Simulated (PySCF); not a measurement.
CH4AlO, SMILES [Al+]([OH])[CH3], charge +1. Atoms are numbered in the order given.

```xyz
7

Al     0.0000     0.0000     0.0940
C      0.0000     0.0000    -1.8188
H     -0.8934    -0.5158    -2.1797
H      0.8934    -0.5158    -2.1797
H      0.0000     1.0317    -2.1797
O      0.0000     0.0000     1.6970
H      0.0000     0.0000     2.6539
```
Charge +1, spin multiplicity 1.

Geometry: TPSSh-D3(BJ)/def2-TZVP. The spin state was assumed, not searched. The isomer is the one that the SMILES or the coordinates give; other isomers of the formula were not compared. The values are those of a single conformer.

The numbers are results of M06-2X/def2-TZVPD run with PySCF, not measurements.

Mulliken values depend strongly on the basis, most of all with diffuse functions as here. Atomic charges (e):

| atom | meta-Löwdin | Mulliken | IAO |
|---|---|---|---|
| Al1 | 1.33 | 0.72 | 1.45 |
| C2 | -0.58 | -0.82 | -0.76 |
| H3 | 0.19 | 0.32 | 0.22 |
| H4 | 0.19 | 0.32 | 0.22 |
| H5 | 0.19 | 0.32 | 0.22 |
| O6 | -0.73 | -0.35 | -0.79 |
| H7 | 0.42 | 0.48 | 0.44 |
